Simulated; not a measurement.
One geometry of Cu(SMe2)(OMe) (C₃H₉CuOS), several levels of theory.

```yaml
crystal:
  periodic: [false, false, false]
  atoms:
    - {symbol: Cu, position_ang: [0.032663, 0.412279, -0.660932]}
    - {symbol: S, position_ang: [0.045946, 0.185246, 1.459411]}
    - {symbol: C, position_ang: [1.396511, -0.983806, 1.830199]}
    - {symbol: C, position_ang: [-1.387932, -0.870314, 1.857402]}
    - {symbol: H, position_ang: [1.295314, -1.898168, 1.228916]}
    - {symbol: H, position_ang: [1.393297, -1.222073, 2.904333]}
    - {symbol: H, position_ang: [2.334507, -0.476007, 1.568833]}
    - {symbol: H, position_ang: [-1.373508, -1.789188, 1.254656]}
    - {symbol: H, position_ang: [-1.383455, -1.108847, 2.931505]}
    - {symbol: H, position_ang: [-2.286039, -0.287154, 1.613782]}
    - {symbol: O, position_ang: [0.021174, 0.476479, -2.430358]}
    - {symbol: C, position_ang: [-0.013844, 1.626267, -3.196096]}
    - {symbol: H, position_ang: [-0.930675, 2.246764, -3.050436]}
    - {symbol: H, position_ang: [0.007538, 1.372404, -4.279815]}
    - {symbol: H, position_ang: [0.848504, 2.316109, -3.031399]}
basis:
  gaussian: {orbitals: def2-TZVP, initial_orbitals: start.molden}
hamiltonian: {xc: r2scan, dispersion: d4}
scf: {omitted_lower_state_checks: [starts]}
output: {orbitals: {seedname: orbitals}}
```

The file start.molden holds the orbitals of an earlier run on this structure, at another level or in another basis.

```sh
$ dft run in.yaml --threads 4 --pin off --events-out ev --progress --plain --max-ram 8704MiB
```

Output, abridged:

```
Functional definition: r2SCAN
  name "r2SCAN"
  cite "Furness, Kaplan, Ning, Perdew & Sun, J. Phys. Chem. Lett. 11, 8208 (2020) doi:10.1021/acs.jpclett.0c02405"
  cite "Furness, Kaplan, Ning, Perdew & Sun, J. Phys. Chem. Lett. 11, 9248 (2020) doi:10.1021/acs.jpclett.0c03077"
  parent r2scan
  parameter k0 = 0.174
  parameter k1 = 0.065
  parameter a1 = 4.9479
  exchange = r2scan_x(k0 = k0, k1 = k1, a1 = a1)
  correlation = r2scan_c
these checks for a lower state are left out or cut short: starts
1801 factors; their error is unknown
mean field evaluation 1: about -60780.2777 eV, gradient 8.5e0 eV
mean field evaluation 2: about -60780.3735 eV, gradient 2.6e-1 eV
mean field evaluation 4: about -60780.3120 eV, gradient 6.8e-4 eV
mean field -60780.31204701 eV, -2233.6352693524 hartree, gradient 1.1e-5 eV, S^2 0.000000; 0 other end points of the search recorded, 0 dependent functions left out
reference -60780.31206550 eV, -2233.6352700320 hartree; 40, 40 occupied and 220, 220 virtual orbitals, 1801 factors
Total energy: -60780.39508174 eV, -2233.6383208224 hartree
Checks for a lower state left out: starts
```

Hardware: 4 threads of Arm Neoverse V1 on a shared host. Wall time 8 s.

First input, but with `gaussian: {orbitals: def2-SVP, initial_orbitals: start.molden}`, `hamiltonian: {xc: pbe, dispersion: d4}` (abridged; 2.2 s):

```
Functional definition: PBE
mean field -60749.47482454 eV, -2232.5020223290 hartree, gradient 1.6e-5 eV, S^2 0.000000
Total energy: -60749.80319527 eV, -2232.5140897307 hartree
Checks for a lower state left out: starts
```

The first input with `hamiltonian: {xc: pbe0, dispersion: d4}` (abridged; 6.5 s):

```
Functional definition: PBE0
mean field -60767.53913475 eV, -2233.1658734846 hartree, gradient 1.1e-5 eV, S^2 0.000000
Total energy: -60767.81783601 eV, -2233.1761155670 hartree
Checks for a lower state left out: starts
```

As the first input, with `correlation: {method: mp2, frozen_orbitals: {C: 1, Cu: 9, H: 0, O: 1, S: 5}}` and without the key `hamiltonian` (abridged; 6.5 s):

```
Functional definition: HF
mean field -60687.96115157 eV, -2230.2414365426 hartree, gradient 8.1e-6 eV, S^2 0.000000
18 core orbitals not correlated: weight in the atoms' cores, before any rotation towards them, 1.000 or more for the frozen orbitals, at most 0.000 for the correlated occupied ones
second order -38.08842122 eV of doubles, -0.00000000 eV of singles
Total energy: -60726.04957279 eV, -2231.6411602051 hartree
Checks for a lower state left out: starts
```

First input, but with `gaussian: {orbitals: def2-SVP, initial_orbitals: start.molden}`, `hamiltonian: {xc: pbe0, dispersion: d4}` (abridged; 2.8 s):

```
Functional definition: PBE0
mean field -60751.01024166 eV, -2232.5584478673 hartree, gradient 4.9e-5 eV, S^2 0.000000
Total energy: -60751.28894451 eV, -2232.5686900080 hartree
Checks for a lower state left out: starts
```

First input, but with `hamiltonian: {xc: pbe, dispersion: d4}`, `output: {forces: true, orbitals: {seedname: orbitals}}` (abridged; 4.7 s):

```
Functional definition: PBE
mean field -60766.44567723 eV, -2233.1256896620 hartree, gradient 1.8e-5 eV, S^2 0.000000
Total energy: -60766.77404767 eV, -2233.1377570529 hartree
Atom 0 force     0.002843     0.016409     0.399794 eV/Å
Atom 1 force    -0.003217    -0.068178    -0.078673 eV/Å
Atom 2 force     0.043050    -0.050341     0.017695 eV/Å
Atom 3 force    -0.045440    -0.046484     0.019140 eV/Å
Atom 4 force     0.009541     0.074391     0.054526 eV/Å
Atom 5 force    -0.015495     0.021027    -0.063512 eV/Å
Atom 6 force    -0.058126    -0.028567     0.013365 eV/Å
Atom 7 force    -0.002077     0.074540     0.054881 eV/Å
Atom 8 force     0.015073     0.018969    -0.063720 eV/Å
Atom 9 force     0.055537    -0.034034     0.012822 eV/Å
Atom 10 force     0.011110    -0.467966    -0.050352 eV/Å
Atom 11 force    -0.022489     0.778029    -0.478760 eV/Å
Atom 12 force     0.074468    -0.103466     0.032660 eV/Å
Atom 13 force     0.002151    -0.074101     0.099918 eV/Å
Atom 14 force    -0.066928    -0.110227     0.030215 eV/Å
Dipole moment:    -0.008877    -0.411462     1.247258 e Å
Checks for a lower state left out: starts
```

First input, but with `gaussian: {orbitals: def2-SVP, initial_orbitals: start.molden}`, `correlation: {method: ccsd_t, frozen_orbitals: {C: 1, Cu: 9, H: 0, O: 1, S: 5}}` and without the key `hamiltonian` (abridged; 43 s):

```
Functional definition: HF
mean field -60671.84214940 eV, -2229.6490741386 hartree, gradient 2.9e-6 eV, S^2 0.000000
18 core orbitals not correlated: weight in the atoms' cores, before any rotation towards them, 1.000 or more for the frozen orbitals, at most 0.000 for the correlated occupied ones
second order -29.87202296 eV of doubles, -0.00000000 eV of singles
cycle   1  -29.02295930 eV  change    8.5e-1 eV  update   2.1e-1
cycle   2  -30.09238057 eV  change    -1.1e0 eV  update   1.2e-1
cycle   3  -30.42452159 eV  change   -3.3e-1 eV  update   5.0e-2
cycle   4  -30.47865253 eV  change   -5.4e-2 eV  update   2.3e-2
cycle   5  -30.45132138 eV  change    2.7e-2 eV  update   1.3e-2
cycle   6  -30.44629239 eV  change    5.0e-3 eV  update   5.1e-3
cycle   7  -30.44642804 eV  change   -1.4e-4 eV  update   1.9e-3
cycle   8  -30.44548204 eV  change    9.5e-4 eV  update   7.3e-4
cycle   9  -30.44514966 eV  change    3.3e-4 eV  update   3.1e-4
cycle  10  -30.44552906 eV  change   -3.8e-4 eV  update   1.7e-4
cycle  11  -30.44554632 eV  change   -1.7e-5 eV  update   8.9e-5
cycle  12  -30.44544131 eV  change    1.1e-4 eV  update   4.2e-5
cycle  13  -30.44544428 eV  change   -3.0e-6 eV  update   2.4e-5
perturbative correction -1.06798609 eV, -0.0392477647 hartree
Total energy: -60703.35557976 eV, -2230.8071713441 hartree
Checks for a lower state left out: starts
```

Geometry: r2SCAN-D4/def2-SVP.

Correlated methods freeze 18 core orbitals.
